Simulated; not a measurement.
Total energies of `CC(C)(C(=O)c1ccccc1)S(C)(=O)=O` from the program at PBE-D4/def2-SVP, gas phase (1 Eh = 27.2114 eV = 2625.5 kJ/mol). The reference geometry is relaxed at PBE0-D4/def2-SVP.

Cartesian coordinates in Å:
```
C -0.384 2.189 1.536
C 0.161 1.234 0.479
C -0.095 1.781 -0.922
C -0.370 -0.191 0.747
O -0.554 -0.531 1.897
C -0.745 -1.111 -0.365
C 0.050 -1.328 -1.499
C -0.358 -2.247 -2.462
C -1.560 -2.937 -2.315
C -2.347 -2.733 -1.181
C -1.932 -1.838 -0.202
S 2.000 1.187 0.640
C 2.349 0.730 2.326
O 2.486 0.101 -0.217
O 2.485 2.551 0.431
H -0.312 1.760 2.542
H 0.158 3.144 1.489
H -1.448 2.385 1.332
H 0.227 2.830 -0.969
H 0.438 1.225 -1.702
H -1.171 1.729 -1.142
H 1.013 -0.823 -1.587
H 0.275 -2.429 -3.333
H -1.881 -3.647 -3.081
H -3.283 -3.282 -1.056
H -2.523 -1.685 0.704
H 3.438 0.586 2.341
H 2.060 1.550 2.993
H 1.824 -0.200 2.575
```

```
                state                     geometry  energy (Eh)
     charge 0 singlet                    reference  -1049.88361
     charge 1 doublet                    reference  -1049.57001
    charge -1 doublet                    reference  -1049.89383
    charge -1 doublet  relaxed at PBE0-D4/def2-SVP  -1049.91115
free C atom (triplet)                            –    -37.75124
free O atom (triplet)                            –    -74.91467
free S atom (triplet)                            –   -397.80063
free H atom (doublet)                            –     -0.49863
```

Problem. Work out the vertical ionisation energy to the doublet.

Solution. E(charge 1 doublet) − E(charge 0 singlet) = -1049.57001 − (-1049.88361) = 0.31360 Eh = 8.53 eV. For comparison, −ε of the highest occupied level is 5.92 eV at this level, 2.61 eV less.

Problem. Work out the vertical electron affinity, to the doublet.

Solution. E(charge 0 singlet) − E(charge -1 doublet) = -1049.88361 − (-1049.89383) = 0.01022 Eh = 0.28 eV. The basis lacks diffuse functions, which makes affinities too small.

Problem. Give the fundamental gap IE − EA, the Mulliken electronegativity (IE + EA)/2 and the hardness (IE − EA)/2.

Solution. From the values in Eh: IE − EA = 0.31360 − 0.01022 = 0.30338 Eh = 8.26 eV; (IE + EA)/2 = 4.41 eV; (IE − EA)/2 = 4.13 eV. The HOMO–LUMO gap of the same run is 3.24 eV, 5.02 eV smaller than the fundamental gap.

Problem. How much does the charge -1 doublet relax, and what is the adiabatic electron affinity?

Solution. Relaxation: -1049.89383 − (-1049.91115) = 0.01732 Eh = 0.47 eV. Adiabatic electron affinity: 0.02754 Eh = 0.75 eV, without zero-point energy. 

Problem. What is the binding energy per atom against free atoms?

Solution. Atoms: 11 × (-37.75124) + 3 × (-74.91467) + 1 × (-397.80063) + 14 × (-0.49863) = -1044.78910 Eh. Binding: -1044.78910 − (-1049.88361) = 5.09451 Eh = 138.63 eV, or 4.78 eV for each of 29 atoms (no zero-point energy, no counterpoise term).

At PBE-D4/def2-SVP the gap within one spin of the charge 1 doublet nearly closes, so an electron or hole may be smeared out by delocalisation error. At PBE-D4/def2-SVP the highest occupied level of the charge -1 doublet lies above zero (up to 2.21 eV). By energy differences its removal costs 0.28 eV (vertical, to the charge 0 singlet, at PBE-D4/def2-SVP); self-interaction error and the lack of diffuse functions both raise the level. At PBE-D4/def2-SVP the highest occupied level of the relaxed charge -1 doublet lies above zero (up to 1.52 eV). By energy differences its removal costs 0.75 eV (each at its own geometry, to the charge 0 singlet, at PBE-D4/def2-SVP); self-interaction error and the lack of diffuse functions both raise the level.

Run times: 4 timed runs behind this (PBE-D4/def2-SVP single point; inputs of 29 atoms) took 11 to 36 s of wall time each, on 4 threads of AMD EPYC 7R43. Launch command: `dft run in.yaml --threads 4 --pin off --events-out ev --progress --plain --max-ram 6963MiB`. The hosts were shared with other jobs. The program was a development build.
